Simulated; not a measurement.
Reactions of C2H8Ge (`[CH3][GeH2][CH3]`).

Program: an electronic-structure code. Geometries: PBE0-D4/def2-TZVP. ΔE: electronic, gas phase. CCSD(T)/CBS adds triple-zeta CCSD(T) − MP2 to the extrapolated MP2 energy (def2 sets, frozen cores). This one scheme is used for every species, atoms too. Open shells (•) are unrestricted, without spin–orbit coupling. Bonds to Ge, Mg are less sure, by a few kJ/mol each and by 10 to 20 or more in all where they break to atoms, as the def2 sets lack core-valence functions. Scalar relativity is left out up to krypton. One conformer a species, not always the lowest.

Task: Order these by ΔE at CCSD(T)/CBS, lowest first. (Best estimate.)
A. `[CH3][GeH2][CH3]` → `[CH2][GeH2][CH3]`• + H•
B. `[CH3][GeH2][CH3]` → `[CH3][GeH][CH3]`• + H•
C. `[CH3][GeH2][CH3]` → CH₄ + `[CH3][GeH]`
D. `[CH3][GeH2][CH3]` + `O=CO` → `[CH3][GeH2][O]C=O` + CH₄
E. `[CH3][GeH2][CH3]` → ethane + `[GeH2]`
F. `[CH3][GeH2][CH3]` + `N=CO` → `[CH3][GeH2]/[N]=C\O` + CH₄
G. `[CH3][GeH2][CH3]` + `C[S][Mg][SH]` → `C[S][Mg][S]C` + `[CH3][GeH3]`
H. `[CH3][GeH2][CH3]` + `[SH][GeH2][Cl]` → `C[S][GeH2][Cl]` + `[CH3][GeH3]`

Result: D (-15.0 kcal/mol), F (-4.2 kcal/mol), H (+9.4 kcal/mol), G (+15.2 kcal/mol), C (+35.0 kcal/mol), E (+45.8 kcal/mol), B (+92.1 kcal/mol), A (+110.3 kcal/mol).

Largest T1 diagnostic: 0.016, for `O=CO`.

Wall times of runs on species here (3 to 12 atoms): PBE0-D4/def2-TZVP relaxation (16 runs), 0.85 s to 1.9 min each; PBE0-D4/def2-TZVP vibrational analysis (14 runs), 1.7 s to 4.2 min each. They ran on 2 to 4 threads of various AMD EPYC, Arm Neoverse and Intel Xeon processors (where recorded). Some hosts were shared with other jobs. The program was a development build.
